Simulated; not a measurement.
Two members of one family (Same ligands, another metal), computed with an electronic-structure code in the gas phase; def2 core potentials for Au, no spin–orbit coupling. The two geometries come from different levels. Binding counts from free atoms in the multiplicity of their measured ground term, without zero-point energy. Names give formal oxidation states. The structures are stationary points that may keep the symmetry of their start.

First: Cu(CO)(SH) (singlet, charge 0, r2SCAN-D4/def2-SVP geometry).

| atom | x (Å) | y (Å) | z (Å) |
| --- | --- | --- | --- |
| Cu1 | -0.022 | 0.200 | 0.186 |
| C2 | 0.434 | -1.283 | 1.075 |
| O3 | 0.724 | -2.237 | 1.629 |
| S4 | -0.565 | 1.980 | -0.848 |
| H5 | -0.571 | 1.340 | -2.042 |

```csv
level,HOMO (eV),LUMO (eV),gap (eV),binding per atom (eV)
PBE-D4/def2-SVP,-5.21,-3.17,2.04,4.19
revPBE-D4/def2-TZVP,-5.47,-3.30,2.17,3.93
PBE0-D4/def2-SVP,-6.15,-2.36,3.79,3.91
PBE0-D4/def2-TZVP,-6.46,-2.52,3.94,3.84
r2SCAN0-D4/def2-TZVP,-6.61,-2.45,4.16,3.74
```

Metal–donor distances: 1 × C 1.79 Å, 1 × S 2.13 Å.

Second: Au(CO)(SH) (singlet, charge 0, PBE-D4/def2-TZVP geometry).

```csv
atom,x (Å),y (Å),z (Å)
Au1,0.006,-0.078,0.247
C2,0.370,-1.697,-0.702
O3,0.587,-2.658,-1.288
S4,-0.424,1.819,1.419
H5,-0.539,2.613,0.325
```

Task: What does the change do? Estimate second minus first.

Result: 
```csv
level,Δ HOMO (eV),Δ LUMO (eV),Δ gap (eV),Δ binding per atom (eV)
PBE-D4/def2-SVP,-0.47,0.02,0.49,-0.13
revPBE-D4/def2-TZVP,-0.29,0.16,0.45,-0.02
PBE0-D4/def2-SVP,-0.51,0.04,0.55,-0.08
PBE0-D4/def2-TZVP,-0.35,0.15,0.50,0.02
r2SCAN0-D4/def2-TZVP,-0.35,0.16,0.51,0.01
```

Metal–donor distances: 1 × C 1.91 Å, 1 × S 2.27 Å.

Time and hardware: 16 timed runs behind this (inputs of 5 atoms) needed 0.6 to 14 s of wall time each (median 2 s), on 4 threads of Arm Neoverse V2. For example: PBE-D4/def2-SVP single point (2 runs), 0.6 to 0.7 s each; revPBE-D4/def2-TZVP single point (2 runs), 0.95 to 1.1 s each; r2SCAN0-D4/def2-TZVP single point (2 runs), 2.6 to 3.5 s each; r2SCAN-D4/def2-SVP relaxation, 11 s. Each time covers all that its run computed. The hosts were shared, so the times are rough. The program was a development build.
